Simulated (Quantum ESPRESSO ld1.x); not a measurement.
Values are calculated unless marked as measured or tabulated.
Species: neutral plutonium. Configuration: [Rn] 5f(up 4.5, down 1.5) 7s2 (fractional occupations, a model configuration).

Level of theory: scalar-relativistic Kohn-Sham, LDA (Slater exchange, VWN5 correlation), spin-polarised, spherical densities, point nucleus (ld1.x of Quantum ESPRESSO 7.5).

Energy parts (eV):
part                      energy
total                  -804274.1
kinetic                 956068.8
electron-nucleus      -2045996.0
Hartree                 298619.3
exchange-correlation    -12966.2

Orbitals (lengths in bohr, moments of r in powers of bohr; r(90%) holds 90 % of the orbital's charge):
orbital  occ.  eigenvalue (eV)  r(90%)
1s down     1          -122320  0.0245
1s up       1          -122320  0.0245
2s up       1         -23059.4  0.0867
2s down     1         -23059.4  0.0867
2p up       3         -18999.8  0.0851
2p down     3         -18999.8  0.0851
3s up       1         -5860.92   0.210
3s down     1         -5860.64   0.210
3p up       3         -4740.90   0.221
3p down     3         -4740.62   0.221
3d up       5         -3804.46   0.208
3d down     5         -3804.23   0.208
4s up       1         -1510.12   0.442
4s down     1         -1509.91   0.442
4p up       3         -1144.79   0.482
4p down     3         -1144.60   0.482
4d up       5         -789.562   0.512
4d down     5         -789.350   0.512
4f up       7         -416.813   0.526
4f down     7         -416.516   0.526
5s up       1         -337.835   0.901
5s down     1         -336.885   0.900
5p up       3         -223.428    1.03
5p down     3         -222.220    1.02
5d up       5         -106.584    1.23
5d down     5         -105.127    1.23
6s up       1         -49.8863    2.01
6s down     1         -48.4065    2.02
6p up       3         -23.0290    2.57
6p down     3         -21.8929    2.60
7s up       1          -4.1267    5.96
7s down     1          -3.9239    6.09
5f up     4.5          -2.7224    2.35
5f down   1.5          -1.3140    2.51

The highest occupied level is 5f down at -1.314 eV. Spin moment in Bohr magnetons: 3. The density falls to 0.001 e/bohr^3 at r = 5.21 bohr. Summed over all electrons, <r^2> = 97.19 bohr^2, which gives a Langevin (diamagnetic) susceptibility term of -77 x 10^-6 cm^3/mol.

Run time: the calculation behind this took 1.2 s of wall time on one thread (processor not recorded).
